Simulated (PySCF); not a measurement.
# Electronic absorption of C5H5F3O

C5H5F3O.
Numbering: `[CH2:1]=[CH:2][C:3](=[CH2:4])[O:5][C:6]([F:7])([F:8])[F:9]` (hydrogens: H10, H11 on C1; H12 on C2; H13, H14 on C4)

Computed with TDDFT B3LYP/def2-SVPD, vertical, gas phase, core orbitals frozen in the response (PySCF 2.14.0, density-fitted response routines). The structure is a single GFN2-xTB conformer in the gas phase; no vibrational or solvent corrections. Torsions of this conformer, `[CH2:1]=[CH:2][C:3](=[CH2:4])[O:5][C:6]([F:7])([F:8])[F:9]`: C1–C2–C3–C4 180°, C2–C3–O5–C6 180°, C3–O5–C6–F7 180°.

Task: List the vertical singlet excitations with oscillator strengths and describe the spectrum.

Result: 

| state | E (eV) | λ (nm) | f | \|μ\| (D) | symmetry | main configurations (H = HOMO, L = LUMO) |
| --- | --- | --- | --- | --- | --- | --- |
| S1 | 5.77 | 214.9 | 0.544 | 4.99 | A′ | H→L (96%) |
| S2 | 6.59 | 188.3 | 0.0001 | 0.07 | – | H→L+1 (97%) |
| S3 | 6.71 | 184.8 | 0.030 | 1.08 | A′ | H-1→L (76%), H→L+4 (22%) |
| S4 | 7.28 | 170.3 | 0.014 | 0.71 | A″ | H→L+2 (76%), H→L+3 (21%) |
| S5 | 7.32 | 169.4 | 0.024 | 0.93 | A″ | H→L+3 (77%), H→L+2 (19%) |
| S6 | 7.65 | 162.0 | 0.0003 | 0.10 | – | H-2→L (98%) |
| S7 | 7.73 | 160.3 | 0.045 | 1.24 | A′ | H→L+4 (73%), H-1→L (19%) |
| S8 | 8.01 | 154.7 | 0.0045 | 0.39 | A″ | H→L+5 (77%), H→L+6 (15%) |

Triplets (Tamm–Dancoff): T1 3.30 eV, H→L (96%); T2 5.06 eV, H-1→L (72%), H→L+4 (23%); T3 6.48 eV, H→L+1 (96%).

The lowest singlet comes at 215 nm (557 kJ/mol) in the ultraviolet; it is strong; its leading configuration is HOMO→LUMO (96%). The lowest level is also the most intense of those listed (f = 0.544). Löwdin shares by element: HOMO carbon 84% or more (atoms not listed hold the other 16%); LUMO carbon 81% or more (atoms not listed hold the other 19%). Of the 8 states listed, 5 reach f = 0.01 and 2 stay under 0.0005. Weighted by f, the mean energy of these states is 6.05 eV. The oscillator strengths of these states sum to 0.662; summed over the whole spectrum of an exact calculation they would give the number of electrons, 70 (Thomas–Reiche–Kuhn). Symmetry labels in Cs follow from the direction of the transition dipole and are given only for states with f of 0.002 or more. Singlets were solved by full linear response, triplets in the Tamm–Dancoff approximation.

Time and hardware: the TDDFT B3LYP/def2-SVPD run behind this (14 atoms in its input) took 45 s of wall time on one thread (processor not recorded).
